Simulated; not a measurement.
Reactions of CH8BGaSi, SMILES `[SiH3]B[CH2][GaH2]`.

Computed with an electronic-structure code on PBE0-D4/def2-TZVP structures; ΔE is electronic, products minus reactants. CCSD(T)/CBS is the MP2 limit (def2-TZVPP, def2-QZVPP) plus CCSD(T) − MP2 in def2-TZVPP, frozen cores. This one scheme is used for every species, atoms too. For atomizations the MP2-based limit and the directly extrapolated one differ by several kJ/mol either way, and by 10 to 25 for some Ge, Se and Sn compounds, so smaller differences from it don't rank the levels. Open shells (•) are unrestricted, without spin–orbit coupling. Spin–orbit coupling would lower the free atoms: a little for B, C, Si; clearly for Ga. Elements past krypton have def2 core potentials. For Br, Ga, I, Sb, Te outer-core shells are correlated without core-valence functions, so the limit isn't a true one: a few kJ/mol of doubt a bond, and 10 to 20 or more in all where bonds break to atoms. Scalar relativity is left out up to krypton. Each species was taken in one conformer, which may not be the lowest. Close contacts that the SMILES don't draw, and that count in the energies: Ga···I 3.02 Å in `FC(I)[CH2][GaH2]`.

Question: Order these by ΔE at CCSD(T)/CBS, lowest first. (Estimate.)
A. `[SiH3]B[CH2][GaH2]` + `[SiH3]S` → `S[SiH2][GaH2]` + `CB[SiH3]`
B. `[SiH3]B[CH2][GaH2]` + `CC(F)I` → `FC(I)[CH2][GaH2]` + `CB[SiH3]`
C. `[SiH3]B[CH2][GaH2]` → B• + C• + Ga• + 8 H• + Si•
D. `[SiH3]B[CH2][GaH2]` + `[OH][SbH2]` → `[GaH2][O][SbH2]` + `CB[SiH3]`
E. `[SiH3]B[CH2][GaH2]` + `PP` → `P[PH][GaH2]` + `CB[SiH3]`
F. `[SiH3]B[CH2][GaH2]` + HBr → `[SiH3]Br` + `B[CH2][GaH2]`
G. `[SiH3]B[CH2][GaH2]` + `O=C[TeH]` → `O=C[Te][SiH3]` + `B[CH2][GaH2]`
H. `[SiH3]B[CH2][GaH2]` → `B[CH2][GaH2]` + `[SiH2]`

Answer: F (-24.3 kcal/mol), G (-17.1 kcal/mol), D (-11.2 kcal/mol), E (-5.0 kcal/mol), A (+4.3 kcal/mol), B (+7.8 kcal/mol), H (+54.0 kcal/mol), C (+888.5 kcal/mol).

Largest T1 diagnostic: 0.016, for `O=C[TeH]`.

Wall-clock times of runs on species here (2 to 12 atoms): PBE0-D4/def2-TZVPP single point (16 runs), 0.25 to 7.5 s each on 2 to 4 threads; PBE0-D4/def2-TZVP vibrational analysis (15 runs), 0.9 s to 2.4 min each on 2 to 4 threads, plus one NVIDIA H100 GPU for one of the runs. They ran on various AMD EPYC, Arm Neoverse and Intel Xeon processors (where recorded). Some hosts and some GPUs were shared with other jobs. The program was a development build.
